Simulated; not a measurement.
```yaml
crystal:
  periodic: [false, false, false]
  atoms:
    - {symbol: C, position_ang: [1.940382, 0.628476, -0.309923]}
    - {symbol: N, position_ang: [1.193621, -0.746527, 0.343007]}
    - {symbol: C, position_ang: [2.370058, -1.625735, 0.576783]}
    - {symbol: Ge, position_ang: [-0.470934, -1.455757, -0.167744]}
    - {symbol: N, position_ang: [-1.477171, 0.221837, -0.001708]}
    - {symbol: C, position_ang: [-2.609788, 0.109567, -0.684806]}
    - {symbol: C, position_ang: [-1.170503, 1.315008, 0.700821]}
    - {symbol: H, position_ang: [1.930462, 0.863359, 0.795346]}
    - {symbol: H, position_ang: [2.807444, 0.126147, -0.957717]}
    - {symbol: H, position_ang: [1.076015, 1.152527, -0.846755]}
    - {symbol: H, position_ang: [2.946751, -1.969983, -0.264974]}
    - {symbol: H, position_ang: [2.532290, -1.595399, 1.395637]}
    - {symbol: H, position_ang: [1.831968, -2.474949, 0.695943]}
    - {symbol: H, position_ang: [-2.949813, 0.670804, -1.326584]}
    - {symbol: H, position_ang: [-3.139991, -0.919948, -1.202624]}
    - {symbol: H, position_ang: [-3.616970, 0.197586, 0.024916]}
    - {symbol: H, position_ang: [-0.400228, 1.469251, 0.953591]}
    - {symbol: H, position_ang: [-0.885448, 2.114142, -0.226004]}
    - {symbol: H, position_ang: [-1.775417, 1.693191, 1.101067]}
basis:
  gaussian: {orbitals: 6-31G, final_grid: {core_spheres: 20, valence_spheres: 16, degree: 47}}
hamiltonian: {xc: {name: LC-wPBE}}
scf: {lower_state_search: full}
relax: {f_tol: 0.001, max_steps: 1}
output: {forces: true}
```

```sh
$ dft run in.yaml --threads 2 --pin off --events-out ev --progress --plain --max-ram 32768MiB --backend cpu
```

It prints (some lines left out):

```
Functional definition: LC-wPBE
1539 factors; integrals over basis functions are off by at most 1.9e-4 eV
581 factors; integrals over basis functions are off by at most 7.0e-6 eV
mean field evaluation 1: about -63797.3936 eV, gradient 5.7e1 eV
mean field evaluation 2: about -63797.3669 eV, gradient 5.7e1 eV
mean field evaluation 4: about -63804.8637 eV, gradient 7.0e0 eV
mean field evaluation 8: about -63804.9805 eV, gradient 5.7e-2 eV
mean field evaluation 16: about -63804.9815 eV, gradient 2.8e-4 eV
mean field -63804.98153210 eV, -2344.7898227347 hartree, gradient 2.8e-5 eV, S^2 0.000000; 0 other end points of the search recorded, 0 dependent functions left out
reference -63804.98153210 eV, -2344.7898227349 hartree; 41, 41 occupied and 66, 66 virtual orbitals, 1539 factors
relax step   1: F+E_penalty+E_count = -63804.98153210 eV  Δ(F+E_penalty+E_count) = +0.000e0 eV  max|allowed force component| = 2.038e1 eV/Å  Δτ_max = 0.0000 Å  (33 SCF iters, accepted)
Error: geometry relaxation did not converge after 1 steps: max|allowed force component| = 2.04e1 eV/Å (threshold 1.0e-3). Raise `relax.max_steps` over both its present limit and 1, loosen `relax.f_tol`, or start from a geometry closer to equilibrium. Where this run's directory can be resumed (`checkpoint.write`), a resume goes on for up to `relax.max_steps` more
```

(1) What is wrong with this run?

Answers

(1) The relaxation is allowed too few steps for its threshold. The calculation stopped without meeting its thresholds.

The run that failed lasted 8 s of wall time on 2 threads of AMD EPYC 7R13. The host was shared with other jobs. The program was a development build.
